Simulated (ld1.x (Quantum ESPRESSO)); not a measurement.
**Logarithmic derivatives: As, PAW**

* Element: As
* Generator: ld1.x (Quantum ESPRESSO) 7.5
* Type: PAW
* Functional: PBE
* Relativity: scalar-relativistic
* Frozen core: [Ar]
* Valence charge: 15
* Reference configuration: 3d10 4s1 4p4
* Partial waves: 4s (bound): rcut 1.20, rcutus 1.70 bohr; 4s channel at 1.4 Ry: rcut 1.20, rcutus 1.70 bohr; 4p (bound): rcut 2.05, rcutus 2.35 bohr; 4p channel at 4.95 Ry: rcut 2.05, rcutus 2.35 bohr; 3d (bound): rcut 0.70, rcutus 0.85 bohr; 3d channel at -1.9 Ry: rcut 0.70, rcutus 0.85 bohr
* Local potential: all-electron potential smoothed inside 1.35 bohr (lloc = -2)
* Core correction: Bessel-smoothed model core, default radius (core density twice the valence density)
* Augmentation charge: BESSEL, radius 0.55 bohr

The phase is arctan(r·u′/u) with u = r·R(r), unwrapped; energies in Ry, scanned from -5 to 5 Ry. A pole is an energy at which the radial function vanishes at the test radius. The pseudo phase is shifted by a multiple of π to meet the all-electron one at the reference energy, and phase errors are pseudo minus all-electron; the curves can meet again beyond the range given. Levels narrower than the energy grid can be missing from the lists of poles.

**Question.** For each channel, where are the poles, and over which energies does the pseudopotential scatter like the atom?

**Answer.**

```csv
channel,radius (bohr),reference energy (Ry),"poles, all-electron","poles, pseudo",unbroken range about the reference energy with phases within 0.05 rad,phase error 1 Ry above the reference energy (rad)
s,2.55,-1.13,-0.33,-0.33,the whole range,+0.000
p,2.55,-0.43,0.87,0.86,the whole range,-0.001
d,2.55,-3.11,"-3.10, 2.96","-3.10, 2.96",the whole range,+0.000
```

Phases in the p channel:

```tsv
E (Ry)	all-electron	pseudo
-5.00	1.379	1.379
-4.74	1.373	1.373
-4.48	1.366	1.365
-4.22	1.358	1.357
-3.96	1.349	1.348
-3.70	1.339	1.338
-3.44	1.327	1.326
-3.18	1.313	1.313
-2.92	1.297	1.296
-2.66	1.277	1.276
-2.40	1.252	1.251
-2.14	1.220	1.219
-1.88	1.177	1.175
-1.62	1.114	1.112
-1.36	1.015	1.014
-1.10	0.840	0.838
-0.84	0.477	0.476
-0.58	-0.233	-0.233
-0.32	-0.895	-0.895
-0.06	-1.219	-1.220
0.20	-1.381	-1.382
0.46	-1.477	-1.478
0.72	-1.542	-1.543
0.98	-1.591	-1.592
1.24	-1.631	-1.633
1.50	-1.666	-1.669
1.76	-1.700	-1.703
2.02	-1.735	-1.738
2.28	-1.773	-1.776
2.54	-1.816	-1.821
2.80	-1.870	-1.875
3.06	-1.940	-1.947
3.32	-2.041	-2.049
3.58	-2.199	-2.209
3.84	-2.469	-2.482
4.10	-2.935	-2.948
4.36	-3.517	-3.524
4.62	-3.941	-3.942
4.88	-4.182	-4.182
```

The calculation behind this took 1.7 s (wall time) on one thread (processor not recorded).
